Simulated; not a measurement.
`BC[SiH2][NH][AlH2]` + SiH₄ → `[AlH2][NH][SiH2][SiH3]` + `BC`  (formal exchange of groups at the Si–C bond)

Isolated molecules relaxed with PBE0-D4/def2-TZVP; ΔE leaves out vibrations. CCSD(T)/CBS is the MP2 limit (def2-TZVPP, def2-QZVPP) plus CCSD(T) − MP2 in def2-TZVPP, frozen cores. This one scheme is used for every species. DFT in def2-TZVPP. B3LYP here is the variant with VWN-RPA as its local correlation; programs differ in this. Each species was taken in one conformer, which may not be the lowest.

`BC[SiH2][NH][AlH2]`:

Cartesian coordinates in Å:
```
B 1.512 0.678 -2.157
C 0.688 -0.331 -1.353
Si -0.331 0.589 -0.047
N -1.189 -0.507 0.972
Al -1.026 -0.779 2.727
H 2.618 0.982 -1.808
H 1.045 1.233 -3.111
H 1.280 -1.044 -0.770
H -0.072 -0.858 -1.941
H -1.266 1.506 -0.755
H 0.557 1.384 0.840
H -1.896 -1.057 0.500
H 0.070 0.049 3.510
H -1.990 -1.845 3.391
```

SiH₄:

```xyz
5

Si    0.000    0.000    0.000
H     1.369    0.083    0.569
H     0.086   -0.200   -1.468
H    -0.732    1.260    0.286
H    -0.722   -1.143    0.614
```

`[AlH2][NH][SiH2][SiH3]`:

Z-matrix (Å, degrees):
```
Si
N 1 1.732
Si 1 2.345 2 111.9
H 1 1.488 2 107.0 3 -120.2
H 1 1.493 2 112.0 3 121.7
Al 2 1.783 1 129.3 3 119.7
H 2 1.012 1 114.5 3 -59.0
H 3 1.489 1 111.4 2 176.7
H 3 1.489 1 110.7 2 -62.4
H 3 1.491 1 110.1 2 56.7
H 6 1.580 2 117.9 1 1.1
H 6 1.583 2 117.4 1 -178.7
```

`BC`:

Cartesian coordinates in Å:
```
B 0.580 0.457 -0.477
C -0.498 -0.327 0.311
H 1.234 -0.080 -1.327
H 0.831 1.598 -0.210
H -0.931 -1.179 -0.215
H 0.067 -0.754 1.159
H -1.283 0.285 0.758
```

```csv
level,ΔE (kcal/mol),difference from CCSD(T)/CBS
PBE-D4,2.7,-2.9
r2SCAN-D4,4.5,-1.1
PBE0-D4,3.3,-2.3
ωB97M-V,6.5,0.9
B3LYP,4.1,-1.5
SCS-MP2/def2-TZVPP,7.2,1.6
CCSD(T)/def2-TZVPP,5.9,0.3
HF/def2-QZVPP,5.7,0.1
SCS-MP2/def2-QZVPP,7.0,1.4
CCSD/CBS(def2),5.5,-0.1
CCSD(T)/CBS,5.6,0
```

Largest T1 diagnostic among the species: 0.013.

CCSD(T)/CBS has its own doubt, a few kJ/mol and more with outer-core shells, so smaller differences from it don't rank the levels.

Wall times of runs on species here (5 to 14 atoms): PBE-D4/def2-TZVPP single point (4 runs), 0.6 to 3.6 s each; r2SCAN-D4/def2-TZVPP single point (4 runs), 1.2 to 6.5 s each; PBE0-D4/def2-TZVP relaxation (4 runs), 2 to 88 s each; CCSD(T)/def2-TZVPP single point (4 runs), 1 s to 13 min each. They ran on 2 to 4 threads of Arm Neoverse V1 (where recorded). Some hosts were shared, so the times are rough. The program was a development build.
